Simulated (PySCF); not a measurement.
Pu⁷⁹⁺: ionisation energy

Pu⁷⁹⁺ [Ne] 3s2 3p3 (4S) → Pu⁸⁰⁺ [Ne] 3s2 3p2 (3P), as a difference of total energies. Computed with PySCF 2.14 in an uncontracted even-tempered set (16 s from 29 bohr⁻², ratio 2.5; 13 p from 37 bohr⁻², ratio 2.5; 4 d from 140 bohr⁻², ratio 2.7; 4 f from 210 bohr⁻², ratio 2.7), with the spin-free X2C one-electron Hamiltonian (Gaussian nucleus). Correlated levels: outer shells: 1s2 frozen; virtual orbitals above 40 to 60 times the deepest correlated orbital energy dropped. The calculations carry no spin-orbit coupling.

```
                method  ionisation energy (eV)
                   UHF                 11102.5
                   LDA                 11100.7
                   PBE                 11102.7
                  PBE0                 11103.0
                r2SCAN                 11105.0
                  PW91                 11103.7
                  BLYP                 11103.4
    MP2 (outer shells)                 11103.4
SCS-MP2 (outer shells)                 11103.1
```

Spin-orbit coupling is strong in these open shells (close to jj coupling). The scalar numbers leave it out and a first-order estimate fails, so it can dominate the gap to the real levels.

The ground level that NIST lists for one species does not belong to the high-spin term computed here, so part of any gap is the choice of state.

Breit and QED terms and the two-electron picture change are absent.

For comparison: 10730 ± 140 eV (theoretical estimate listed by NIST; NIST Atomic Spectra Database, ionization energies).
